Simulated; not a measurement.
Neutral flerovium inside a hard spherical wall (all orbitals vanish at R), configuration held at [Rn] 5f14 6d10 7s2 7p2 and not refilled when levels cross. All-electron calculation, scalar-relativistic Kohn-Sham, PBE, spin-polarised, spherical densities, point nucleus; open shells are filled with parallel spins first (spin-orbit coupling, left out, can overturn this in heavy ions). Program: a radial shooting solver on a logarithmic mesh with Libxc functionals. Eigenvalues in eV for spin up, with the zero of energy where the potential of the charges vanishes at infinity; a dash marks a level that is unbound or too diffuse for the functional's potential to be trusted. A positive occupied level is held by the wall or, in an anion where self-interaction has pushed it up, behind a barrier. The pressure on the wall is -dE/dV.

| R (bohr) | E (hartree) | kinetic (hartree) | e(6p) | e(6d) | e(7s) | e(7p) | e(7d, empty) | e(6f, empty) | pressure (GPa) |
|---|---|---|---|---|---|---|---|---|---|
| free | -49435.8961 | 68228.965 | -77.270 | -17.066 | -16.026 | -3.610 | - | - | 0 |
| 20 | -49435.8961 | 68228.967 | -77.270 | -17.066 | -16.026 | -3.610 | 0.453 | 1.297 | < 0.0001 |
| 15 | -49435.8961 | 68228.967 | -77.268 | -17.064 | -16.024 | -3.609 | 0.695 | 2.029 | < 0.0001 |
| 8 | -49435.8871 | 68229.022 | -76.835 | -16.643 | -15.647 | -3.226 | 3.253 | 6.496 | 0.313 |
| 7 | -49435.8726 | 68229.099 | -76.427 | -16.252 | -15.306 | -2.800 | 4.768 | 8.325 | 1.08 |
| 3.5 | -49434.4810 | 68235.890 | -65.874 | -6.600 | -5.380 | 14.716 | 40.422 | 31.564 | 430 |
| 2 | -49409.1980 | 68339.110 | -9.970 | 58.440 | 95.254 | 164.90 | 242.12 | 132.92 | 38100 |
| 1.5 | -49332.2603 | 68618.284 | 91.838 | 191.85 | 327.63 | 461.67 | 585.17 | 310.46 | 327000 |

Cost: 8 timed runs behind this needed 0.48 to 0.58 s of wall time each (median 0.55 s), on one thread (processor not recorded).
